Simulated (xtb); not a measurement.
xtb input (GFN2-xTB):

```bash
xtb mol.xyz --gfn 2 --sp --chrg 1 --uhf 0
```
mol.xyz:
```
7

N     -1.11030711     0.16665959    -0.15104767
C      0.45712151     0.32590879    -0.04544197
O      1.08125206    -0.60514346     0.26790685
H     -1.35273715    -0.80107113     0.08990419
H     -1.59255276     0.80418571     0.49305279
H      0.76560723     1.34681413    -0.29461894
H     -1.44091304     0.36914904    -1.10160728
```

Output:

```
-----------------------------------------------------------
     |                   =====================                   |
     |                           x T B                           |
     |                   =====================                   |
     |                         S. Grimme                         |
     |          Mulliken Center for Theoretical Chemistry        |
     |                    University of Bonn                     |
      -----------------------------------------------------------

   xtb is free software: you can redistribute it and/or modify it under
   the terms of the GNU Lesser General Public License as published by
   the Free Software Foundation, either version 3 of the License, or
   (at your option) any later version.

   xtb is distributed in the hope that it will be useful,
   but WITHOUT ANY WARRANTY; without even the implied warranty of
   MERCHANTABILITY or FITNESS FOR A PARTICULAR PURPOSE.  See the
   GNU Lesser General Public License for more details.

   Cite this work as:
   * C. Bannwarth, E. Caldeweyher, S. Ehlert, A. Hansen, P. Pracht,
     J. Seibert, S. Spicher, S. Grimme, WIREs Comput. Mol. Sci., 2020, 11,
     e01493. DOI: 10.1002/wcms.1493

   for GFN2-xTB:
   * C. Bannwarth, S. Ehlert and S. Grimme., J. Chem. Theory Comput., 2019,
     15, 1652-1671. DOI: 10.1021/acs.jctc.8b01176
   for GFN1-xTB:
   * S. Grimme, C. Bannwarth, P. Shushkov, J. Chem. Theory Comput., 2017,
     13, 1989-2009. DOI: 10.1021/acs.jctc.7b00118
   for GFN0-xTB:
   * P. Pracht, E. Caldeweyher, S. Ehlert, S. Grimme, ChemRxiv, 2019, preprint.
     DOI: 10.26434/chemrxiv.8326202.v1
   for GFN-FF:
   * S. Spicher and S. Grimme, Angew. Chem. Int. Ed., 2020, 59, 15665-15673.
     DOI: 10.1002/anie.202004239

   for ALPB and GBSA implicit solvation:
   * S. Ehlert, M. Stahn, S. Spicher, S. Grimme, J. Chem. Theory Comput.,
     2021, 17, 4250-4261. DOI: 10.1021/acs.jctc.1c00471

   for ddCOSMO and CPCM-X implicit solvation:
   * M. Stahn, S. Ehlert, S. Grimme, J. Phys. Chem. A,
     2023, XX, XXXX-XXXX. DOI: 10.1021/acs.jpca.3c04382

   for DFT-D4:
   * E. Caldeweyher, C. Bannwarth and S. Grimme, J. Chem. Phys., 2017,
     147, 034112. DOI: 10.1063/1.4993215
   * E. Caldeweyher, S. Ehlert, A. Hansen, H. Neugebauer, S. Spicher,
     C. Bannwarth and S. Grimme, J. Chem. Phys., 2019, 150, 154122.
     DOI: 10.1063/1.5090222
   * E. Caldeweyher, J.-M. Mewes, S. Ehlert and S. Grimme, Phys. Chem. Chem. Phys.
     2020, 22, 8499-8512. DOI: 10.1039/D0CP00502A

   for sTDA-xTB:
   * S. Grimme and C. Bannwarth, J. Chem. Phys., 2016, 145, 054103.
     DOI: 10.1063/1.4959605

   in the mass-spec context:
   * V. Asgeirsson, C. Bauer and S. Grimme, Chem. Sci., 2017, 8, 4879.
[...]
        16                          0.4854178              13.2089
      -------------------------------------------------------------
                  HL-Gap            0.1713761 Eh            4.6634 eV
             Fermi-level           -0.5988795 Eh          -16.2963 eV

 SCC (total)                   0 d,  0 h,  0 min,  0.002 sec
 SCC setup                      ...        0 min,  0.000 sec (  3.452%)
 Dispersion                     ...        0 min,  0.000 sec (  1.262%)
 classical contributions        ...        0 min,  0.000 sec (  0.683%)
 integral evaluation            ...        0 min,  0.000 sec ( 14.906%)
 iterations                     ...        0 min,  0.001 sec ( 53.188%)
 molecular gradient             ...        0 min,  0.000 sec ( 22.515%)
 printout                       ...        0 min,  0.000 sec (  3.595%)

         :::::::::::::::::::::::::::::::::::::::::::::::::::::
         ::                     SUMMARY                     ::
         :::::::::::::::::::::::::::::::::::::::::::::::::::::
         :: total energy             -10.665023817160 Eh    ::
         :: gradient norm              0.020184998263 Eh/a0 ::
         :: HOMO-LUMO gap              4.663379727222 eV    ::
         ::.................................................::
         :: SCC energy               -10.787364801226 Eh    ::
         :: -> isotropic ES            0.142364119563 Eh    ::
         :: -> anisotropic ES         -0.010704481982 Eh    ::
         :: -> anisotropic XC          0.006046873731 Eh    ::
         :: -> dispersion             -0.001518561009 Eh    ::
         :: repulsion energy           0.122340984066 Eh    ::
         :: add. restraining           0.000000000000 Eh    ::
         :: total charge               1.000000000000 e     ::
         :::::::::::::::::::::::::::::::::::::::::::::::::::::

           -------------------------------------------------
          |                Property Printout                |
           -------------------------------------------------

    * Orbital Energies and Occupations

         #    Occupation            Energy/Eh            Energy/eV
      -------------------------------------------------------------
         1        2.0000           -0.9888468             -26.9079
         2        2.0000           -0.9336193             -25.4051
         3        2.0000           -0.8771133             -23.8675
         4        2.0000           -0.8501767             -23.1345
         5        2.0000           -0.8403829             -22.8680
         6        2.0000           -0.8189947             -22.2860
         7        2.0000           -0.7885666             -21.4580
         8        2.0000           -0.7697728             -20.9466
         9        2.0000           -0.6845675             -18.6280 (HOMO)
        10                         -0.5131915             -13.9647 (LUMO)
        11                         -0.3420703              -9.3082
        12                         -0.2218677              -6.0373
        13                         -0.1087856              -2.9602
        14                         -0.1031013              -2.8055
Note: The following floating-point exceptions are signalling: IEEE_DENORMAL
normal termination of xtb
        15                         -0.0453074              -1.2329
        16                          0.4854178              13.2089
      -------------------------------------------------------------
                  HL-Gap            0.1713761 Eh            4.6634 eV
             Fermi-level           -0.5988795 Eh          -16.2963 eV

     #   Z          covCN         q      C6AA      α(0)
     1   7 N        3.468    -0.180    24.894     7.410
     2   6 C        2.669     0.255    22.714     7.798
     3   8 O        0.856    -0.109    16.644     5.470
     4   1 H        0.859     0.297     0.722     1.331
     5   1 H        0.859     0.293     0.735     1.343
     6   1 H        0.924     0.152     1.380     1.837
     7   1 H        0.859     0.293     0.735     1.343

 Mol. C6AA /au·bohr⁶  :        307.053230
 Mol. C8AA /au·bohr⁸  :       6426.850933
 Mol. α(0) /au        :         26.533486

Wiberg/Mayer (AO) data.
largest (>0.10) Wiberg bond orders for each atom

 ---------------------------------------------------------------------------
     #   Z sym  total        # sym  WBO       # sym  WBO       # sym  WBO
 ---------------------------------------------------------------------------
     1   7 N    3.645 --     4 H    0.899     5 H    0.895     7 H    0.895
                             2 C    0.816     3 O    0.126
     2   6 C    3.885 --     3 O    2.145     6 H    0.917     1 N    0.816
     3   8 O    2.336 --     2 C    2.145     1 N    0.126
     4   1 H    0.912 --     1 N    0.899
     5   1 H    0.914 --     1 N    0.895
     6   1 H    0.977 --     2 C    0.917
     7   1 H    0.914 --     1 N    0.895
 ---------------------------------------------------------------------------

Topologies differ in total number of bonds
Writing topology from bond orders to xtbtopo.mol

molecular dipole:
                 x           y           z       tot (Debye)
 q only:       -1.841       0.810      -0.396
   full:       -2.112       0.959      -0.462       6.013
molecular quadrupole (traceless):
                xx          xy          yy          xz          yz          zz
 q only:        4.044       0.483      -1.361       0.522      -0.355      -2.683
  q+dip:        3.558       1.049      -0.822       0.327      -0.466      -2.737
   full:        3.554       1.100      -1.621       0.223       0.015      -1.933

           -------------------------------------------------
          | TOTAL ENERGY              -10.665023817160 Eh   |
          | GRADIENT NORM               0.020184998263 Eh/α |
          | HOMO-LUMO GAP               4.663379727222 eV   |
           -------------------------------------------------

------------------------------------------------------------------------
------------------------------------------------------------------------
 total:
 SCF:
```
